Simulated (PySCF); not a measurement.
Isomers of C3H3F3O2, one GFN2-xTB conformer each. Single-point energies are computed at PBE0/pcSseg-1 (PySCF, gas phase, no added dispersion term), electronic only.

```json
{"SMILES": "COC(=O)C(F)(F)F", "GFN2-xTB relative energy (kcal/mol)": "15.0"}
{"SMILES": "O=COCC(F)(F)F", "GFN2-xTB relative energy (kcal/mol)": "12.6"}
{"SMILES": "FC(F)O[C@@H]1O[C@@H]1F", "GFN2-xTB relative energy (kcal/mol)": "28.6"}
{"SMILES": "FC1O[C@@H](F)[C@H](F)O1", "GFN2-xTB relative energy (kcal/mol)": "0.0"}
{"SMILES": "O=C(O)CC(F)(F)F", "GFN2-xTB relative energy (kcal/mol)": "1.1"}
```

Conformers: `[CH3:1][O:2][C:3](=[O:4])[C:5]([F:6])([F:7])[F:8]` with C1–O2–C3–O4 0°; `[O:1]=[CH:2][O:3][CH2:4][C:5]([F:6])([F:7])[F:8]` with O1–C2–O3–C4 3°, C2–O3–C4–C5 106°; `[F:1][CH:2]([F:3])[O:4][C@@H:5]1[O:6][C@@H:7]1[F:8]` with F1–C2–O4–C5 108°, C2–O4–C5–O6 26°; `[F:1][CH:2]1[O:3][C@@H:4]([F:5])[C@H:6]([F:7])[O:8]1` with F1–C2–O3–C4 -99°, C2–O3–C4–F5 -121°, O3–C4–C6–F7 106°, C4–C6–O8–C2 26°; `[O:1]=[C:2]([OH:3])[CH2:4][C:5]([F:6])([F:7])[F:8]` with O1–C2–O3–H -2°, O1–C2–C4–C5 113°.

**Question.** What does PBE0/pcSseg-1 give for the same structures?

**Answer.** 
```csv
SMILES,PBE0/pcSseg-1 E (Eh),PBE0/pcSseg-1 (kcal/mol),GFN2-xTB (kcal/mol),point group
O=C(O)CC(F)(F)F,-565.51592,0.0,1.1,C1
O=COCC(F)(F)F,-565.49391,13.8,12.6,C1
COC(=O)C(F)(F)F,-565.48730,18.0,15.0,Cs
FC1O[C@@H](F)[C@H](F)O1,-565.47941,22.9,0.0,C1
FC(F)O[C@@H]1O[C@@H]1F,-565.43269,52.2,28.6,C1
```

GFN2-xTB puts FC1O[C@@H](F)[C@H](F)O1 lowest instead; measured from each level's own lowest isomer, the values differ by up to 23.6 kcal/mol (FC(F)O[C@@H]1O[C@@H]1F: 28.6 against 52.2). As drawn, the lowest has a C=O bond, an O–H bond and a C(=O)–O unit, which the highest lacks; the highest has a three-membered ring, which the lowest lacks.

**Question.** Which frontier levels, dipoles and rotational constants go with these structures?

**Answer.** 
```tsv
SMILES	HOMO (eV, PBE0/pcSseg-1)	LUMO (eV)	dipole (D)	A, B, C (MHz)
O=C(O)CC(F)(F)F	-8.67	-0.34	2.05	3763, 1438, 1304
O=COCC(F)(F)F	-8.92	-0.34	2.11	4094, 1315, 1239
COC(=O)C(F)(F)F	-9.04	-0.86	3.20	3617, 1512, 1321
FC1O[C@@H](F)[C@H](F)O1	-9.82	1.59	1.16	2998, 2078, 1527
FC(F)O[C@@H]1O[C@@H]1F	-8.65	1.40	3.36	3757, 1566, 1273
```

Cost: 5 timed runs behind this (PBE0/pcSseg-1 NMR shielding; inputs of 11 atoms) needed 12 to 30 s of wall time each (median 16 s), on one thread of Arm Neoverse N1 or Arm Neoverse V2 (where recorded). Some hosts were shared with other jobs.
